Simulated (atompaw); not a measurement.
**Pseudopotential generation for antimony: PAW (atompaw), PBE, scalar-relativistic.**

The input file (atompaw 4.2.0.5):

```
Sb 51
GGA-PBE scalarrelativistic loggrid 1500 logderivrange -3 5 201
5 5 4 0 0 0
5 1 2.5
0 0 0
c
c
c
c
v
c
c
c
v
c
c
1
2.20 1.80 2.00 1.65
y
-0.05
n
y
4.3
n
custom polynom vanderbiltortho besselshape
2 0 vpsmatchnc
1.65
1.65
2.20
2.20
PWSCFOUT
UPFDX 0.0125d0 UPFXMIN -7.d0 UPFZMESH 51.d0
END
```

Command:

```bash
atompaw < Sb.input > Sb.log
```

The program printed (summary file):

```
[... start of the log left out ...]
   5  1      2.5000000E+00 -6.0811619E-01

 Total energy
   Total                    :   -12962.66200117773951
   Valence                  :     -347.12391906869379

 PAW parameters:
       lmax =            1
         rc =    2.2104918411463004
        irc =         1088
   rc_shape =    1.8091476449335684
    rc_vloc =    2.0085066673786489
    rc_core =    1.6582154166962007
   Vloc: VPS match (norm-conservation) with l= 2;e=   0.0000E+00
   Projector type: polynomial pseudization + Vanderbilt ortho.
   Bessel compensation charge shape zeroed at   1.8091E+00

 Number of basis functions     4
 No.   n  nodes  l      Energy         Cp coeff         Occ
  1    5    4    0   -0.1219308E+01 -0.9598358E+02  0.2000000E+01
  2  999    5    0   -0.5000000E-01 -0.1204593E+02  0.0000000E+00
  3    5    3    1   -0.6081162E+00 -0.5885587E+03  0.2500000E+01
  4  999    4    1    0.4300000E+01 -0.2790528E+02  0.0000000E+00

 Eigenvalues of overlap operator (in the basis of projectors):
    1       -4.11472200E+11
    2       -8.43436085E+03
    3        3.37865829E-01
    4        2.67430003E+00

The overlap operator has at least one negative eigenvalue!
It might be not positive definite...
Program is stopping.
This probably means that your projectors are too similar
or that your PAW basis is incomplete.
Advice: try to change your input parameters (f.i. : reference energies).
```

The run stopped because the overlap operator built from these waves and projectors is not positive definite.

The run took about 1.8 s on one core of a shared server CPU.
